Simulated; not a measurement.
# Molecular dynamics of CH₇BSSi

The input (input.yaml):

```yaml
crystal:
  periodic: [false, false, false]
  atoms:
    - { symbol: B, position_ang: [-0.572298, 1.848835, -0.300332] }
    - { symbol: Si, position_ang: [0.054845, 0.026018, -0.550904] }
    - { symbol: C, position_ang: [0.65422, -0.70847, 1.08286] }
    - { symbol: S, position_ang: [-1.461416, -1.221321, -1.31915] }
    - { symbol: H, position_ang: [-0.383858, 2.733588, -1.107224] }
    - { symbol: H, position_ang: [-1.09915, 2.067817, 0.692368] }
    - { symbol: H, position_ang: [1.291281, -0.046292, -1.534652] }
    - { symbol: H, position_ang: [-0.12828, -0.665675, 1.851334] }
    - { symbol: H, position_ang: [0.969966, -1.70365, 0.86454] }
    - { symbol: H, position_ang: [1.456423, -0.031134, 1.366451] }
    - { symbol: H, position_ang: [-0.442134, -2.08422, -1.718633] }
basis:
  gaussian: { orbitals: STO-3G }
hamiltonian:
  xc: pbe
  dispersion: d4
md:
  timestep: 0.5
  n_steps: 400
  ensemble: nvt_nose_hoover
  temperature: 500.0
  initial_velocities: maxwell_boltzmann
  seed: 658799
  nose_hoover: { tau: 50.0, chain_length: 1 }
```

Run as:

```bash
$ dft run input.yaml --threads 1 --pin off --max-ram 2048MiB --backend cpu --events-out ev --progress --plain --runs-dir out
```

It goes on from the last frame of an earlier run, with new velocities.

Output, in part (step lines, the closing report, with atoms numbered from 0):

```
md step     0: t =     0.00 fs  T =   500.0 K  F+E_penalty+E_count = -20294.96467876 eV  E_kin = 0.581670 eV  conserved = -20294.38300876 eV  (22 SCF iters)
[... lines left out ...]
Total energy: -20294.78176875 eV, -745.8194737044 hartree
Atom 0 at    -0.671884     1.874417    -0.207157 Å, force     0.534209    -1.123720    -0.440591 eV/Å
Atom 1 at     0.168166     0.052449    -0.644547 Å, force     0.132141     0.741605     0.119195 eV/Å
Atom 2 at     0.553503    -0.758257     1.025850 Å, force     0.628787    -1.873231    -0.503498 eV/Å
Atom 3 at    -1.452843    -1.211254    -1.283209 Å, force     0.305968    -0.995164    -0.088434 eV/Å
Atom 4 at    -1.080898     2.549506    -1.085453 Å, force    -0.045577     0.142712     0.073590 eV/Å
Atom 5 at    -0.825685     2.239544     0.923180 Å, force     0.097041    -0.203290    -0.455753 eV/Å
Atom 6 at     1.412266     0.029448    -1.623349 Å, force    -1.634284     0.074651     1.385940 eV/Å
Atom 7 at    -0.269164    -0.808059     1.754024 Å, force    -0.484905     0.600287    -0.242798 eV/Å
Atom 8 at     0.777396    -1.885825     0.860630 Å, force     0.503536     1.958583     0.384273 eV/Å
Atom 9 at     1.361384    -0.182976     1.504067 Å, force     0.457384    -0.632860     0.230464 eV/Å
Atom 10 at    -0.873011    -2.408909    -0.772871 Å, force    -0.494300     1.310426    -0.462387 eV/Å
Dipole moment:     0.199131    -0.041412     0.053086 e Å
```

The steps, from the saved trajectory:

```tsv
time (fs)	T (K)	potential energy less start (eV)	conserved less start (meV/atom)
0.0	500	0.000	0.00
6.5	410	0.104	0.03
13.0	395	0.121	0.03
19.5	390	0.128	0.00
26.0	271	0.271	0.06
32.5	250	0.304	0.14
39.0	388	0.153	-0.02
45.5	401	0.157	0.02
52.0	462	0.110	0.05
58.5	432	0.166	0.13
65.0	496	0.118	0.07
71.5	441	0.204	0.23
78.0	469	0.190	0.11
84.5	537	0.126	-0.10
91.0	390	0.312	0.06
97.5	478	0.226	0.04
104.0	486	0.236	-0.06
110.5	563	0.163	-0.11
117.0	434	0.336	0.05
123.5	607	0.156	-0.08
130.0	655	0.128	-0.01
136.5	575	0.249	0.21
143.0	825	-0.025	-0.11
149.5	555	0.301	0.06
156.0	615	0.236	0.00
162.5	705	0.133	0.05
169.0	441	0.434	0.24
175.5	433	0.434	0.24
182.0	518	0.324	0.21
188.5	327	0.533	0.19
195.0	481	0.345	0.15
```

All steps were run. The conserved energy stayed within 0.32 meV per atom of its start (net change 0.082 meV per atom), so the integration is sound. The mean temperature of the second half is 11 % above the set value. A run of 0.2 ps of so small a system gives no equilibrium averages. Limits of this set-up: minimal basis.

The same pairs are bonded in the first frame and the last. Pairs count as bonded within 1.25 times the sum of covalent radii (0.12 Å more for H–H).

Last frame:

```xyz
11
Properties=species:S:1:pos:R:3
B -0.672 1.874 -0.207
Si 0.168 0.052 -0.644
C 0.553 -0.758 1.026
S -1.453 -1.211 -1.283
H -1.081 2.550 -1.085
H -0.826 2.240 0.923
H 1.412 0.029 -1.623
H -0.269 -0.808 1.754
H 0.777 -1.886 0.861
H 1.361 -0.183 1.504
H -0.873 -2.409 -0.773
```

Run time: 13 min on 1 CPU thread of a shared host.
